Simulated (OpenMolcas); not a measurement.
Cr2+ (d4) in a complex was computed by SS-CASPT2, IPEA 0.25 Eh, imaginary shift 0.1 Eh with the d shell active (OpenMolcas, ANO-RCC-VTZP on the metal). Its lowest spin-free states, and all those of the highest spin:

| 2S+1 | Degeneracy | E (cm-1) |
| --- | --- | --- |
| 5 | 1 | 0 |
| 5 | 2 | 3490 |
| 5 | 2 | 5110 |
| 3 | 2 | 15400 |
| 3 | 1 | 15570 |
| 3 | 2 | 15660 |
| 3 | 2 | 15800 |
| 3 | 2 | 16780 |
| 3 | 2 | 17060 |
| 3 | 1 | 17090 |
| 3 | 2 | 17330 |
| 3 | 2 | 17640 |

**Question.** Is the site octahedral, tetrahedral or cube-like, axial, or of lower symmetry?

**Answer.** The states with 2S+1 = 5 have orbital degeneracies 1, 2, 2. There are pairs but no triples, so the site is axial: not cubic, but with a proper or improper axis of order three or more. The run had Cr2+ with 2 ligands (cyanide (C-bound)) in linear coordination (D∞h) at 1.85 Å. Ligand basis ANO-RCC-VDZP.

Roots that are degenerate in the reference are averaged as groups; the widest CASPT2 spread within a group is 61 cm-1 (the 2-fold group of multiplicity 1 near 23500 cm-1 above the lowest state of its run). Shifts and gaps below about the spread of the groups concerned are not significant. Over all roots computed the reference weight is 0.72 to 0.76; a low but even weight reflects the number of correlated electrons. The least metal-like active orbital is 75 % on the metal (Löwdin) and no ligand orbital is active, so the numbers are rough. Ligand-to-metal charge-transfer states are missing. With cyanide B can be far above the real value. With no ligand orbital active B as a rule stays too high, so bands that hang on it stand too high and its fall with covalency is understated. No π* orbital is active, which lowers the field, and the bond length is a model value, so 10Dq can be off either way by tens of per cent, and charge-transfer states below the high d-d states are missing. No measured value stands beside these numbers; the geometry is a model, was not optimised and need not be the one that this ion takes.

Run time: the OpenMolcas run behind this (5 atoms in its input) took 2.2 min on one thread of Arm Neoverse V1. Launch command: `OMP_NUM_THREADS=1 MOLCAS_MEM=2457 MOLCAS_PROJECT=a pymolcas a.inp > a.log`. The host was shared with other jobs, which can slow a run.
